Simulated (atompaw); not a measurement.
## titanium PAW (atompaw): all-electron and pseudo phase curves

| Quantity | Value |
| --- | --- |
| Element | titanium |
| Generator | atompaw 4.2.0.5 |
| Type | PAW |
| Functional | LDA (PW92) |
| Relativity | non-relativistic |
| Frozen core | [Ne] |
| Valence charge | 12 |
| Reference configuration | 3s2 3p6 3d2 4s0 4p0 (charge +2) |
| Partial waves | 3s (bound): rc 1.70 bohr; 4s (bound, empty): rc 2.65 bohr; 3p (bound): rc 1.45 bohr; 4p (bound, empty): rc 2.65 bohr; 3d (bound): rc 2.65 bohr; 3d channel at -0.7 Ry: rc 2.65 bohr |
| Local potential | bessel scheme, radius 2.25 bohr |
| Core correction | smooth core density matched at 1.55 bohr |
| Augmentation charge | gaussian compensation charge, radius 2.30 bohr; PAW radius 2.65 bohr; waves and projectors: custom rrkj gramschmidtortho |

The phase is arctan(r·u′/u) with u = r·R(r), unwrapped; energies in Ry, scanned from -8 to 5 Ry. A pole is an energy at which the radial function vanishes at the test radius. The pseudo phase is shifted by a multiple of π to meet the all-electron one at the reference energy, and phase errors are pseudo minus all-electron; the curves can meet again beyond the range given. Levels narrower than the energy grid can be missing from the lists of poles.

Problem. For each channel, where are the poles, and over which energies does the pseudopotential scatter like the atom?

Solution.

| channel | radius (bohr) | reference energy (Ry) | poles, all-electron | poles, pseudo | unbroken range about the reference energy with phases within 0.05 rad | phase error 1 Ry above the reference energy (rad) |
| --- | --- | --- | --- | --- | --- | --- |
| s | 2.65 | -1.23 | -5.66, 1.06 | -5.66, 0.88 | below 2.2 | -0.010 |
| p | 2.65 | -0.90 | -3.96, 1.92 | -3.96, 1.69 | below 3.1 | -0.014 |
| d | 2.65 | -1.47 | -1.25, 3.24 | -1.25, 3.66 | below 4.2 | +0.000 |

Phases in the s channel:

```csv
E (Ry),all-electron,pseudo
-8.00,1.415,1.414
-7.52,1.408,1.406
-7.04,1.399,1.397
-6.56,1.387,1.385
-6.08,1.365,1.362
-5.60,-1.688,-1.690
-5.12,-1.765,-1.768
-4.64,-1.789,-1.792
-4.16,-1.814,-1.817
-3.68,-1.845,-1.849
-3.20,-1.889,-1.893
-2.72,-1.957,-1.961
-2.24,-2.079,-2.084
-1.76,-2.359,-2.363
-1.28,-3.160,-3.161
-0.80,-4.094,-4.098
-0.32,-4.437,-4.446
0.16,-4.582,-4.594
0.64,-4.663,-4.680
1.12,-4.719,-4.741
1.60,-4.764,-4.795
2.08,-4.806,-4.853
2.56,-4.851,-4.926
3.04,-4.907,-5.042
3.52,-4.987,-5.296
4.00,-5.131,-6.081
4.48,-5.476,-7.127
4.96,-6.441,-7.483
```

The atompaw run behind this took 0.48 s of wall time on one thread (processor not recorded).
